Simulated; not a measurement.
Gas-phase electronic energies from the program, PBE0-D4/def2-TZVP geometries. CCSD(T)/CBS adds triple-zeta CCSD(T) − MP2 to the extrapolated MP2 energy (def2 sets, frozen cores). DFT in def2-TZVPP. def2 core potentials past Kr. For I outer-core shells are correlated without core-valence functions, which leaves a few kJ/mol of doubt a bond. Each species was taken in one conformer, which may not be the lowest.

`C#C[SiH](OC)OC` + `C[SiH](Cl)I` → `CO[SiH](I)OC` + `C#C[SiH](C)Cl`  (redistribution)

```csv
level,ΔE (kJ/mol),difference from CCSD(T)/CBS
r2SCAN-D4,-7.7,-1.0
ωB97X-V,-6.8,-0.1
ωB97M-V,-6.7,0.0
PBE,-7.4,-0.7
r2SCAN,-7.7,-1.0
HF/def2-TZVPP,-5.0,1.7
CCSD/def2-TZVPP,-6.1,0.6
SCS-MP2/def2-QZVPP,-6.7,0.0
HF/CBS(def2),-5.0,1.7
CCSD/CBS(def2),-6.3,0.4
CCSD(T)/CBS,-6.7,0
```

Largest T1 diagnostic among the species: 0.012.

CCSD(T)/CBS has its own doubt, a few kJ/mol and more with outer-core shells, so smaller differences from it don't rank the levels.

Wall-clock times of runs on species here: PBE0-D4/def2-TZVP vibrational analysis (2 runs), 91 to 96 s each. They ran on 4 threads of Arm Neoverse V2 (where recorded). Some shared hosts; development build.
